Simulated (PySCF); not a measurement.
## Pu⁷⁸⁺: ionisation energy

Pu⁷⁸⁺ [Ne] 3s2 3p4 (3P) → Pu⁷⁹⁺ [Ne] 3s2 3p3 (4S), as a difference of total energies. Calculation: PySCF 2.14, in an even-tempered Gaussian basis (16 s from 27 bohr⁻², ratio 2.5; 10 p from 35 bohr⁻², ratio 2.5; 4 d from 140 bohr⁻², ratio 2.7; 4 f from 210 bohr⁻², ratio 2.7); the non-relativistic Hamiltonian (point nucleus). Correlated levels: outer shells: 1s2 frozen; virtual orbitals above 40 to 60 times the deepest correlated orbital energy dropped. The calculations carry no spin-orbit coupling.

```csv
method,ionisation energy (eV)
UHF,10249.9
MP2 (outer shells),10250.9
SCS-MP2 (outer shells),10250.8
CCSD (outer shells),10250.8
CCSD(T) (outer shells),10250.8
```

Spin-orbit coupling is strong in these open shells (close to jj coupling). The scalar numbers leave it out and a first-order estimate fails, so it can dominate the gap to the real levels.

The ground level that NIST lists for one species does not belong to the high-spin term computed here, so part of any gap is the choice of state.

All relativistic terms are absent from these numbers, so their closeness to the reference says little about the methods.

For comparison: 10570 ± 120 eV (theoretical estimate listed by NIST; NIST Atomic Spectra Database, ionization energies).
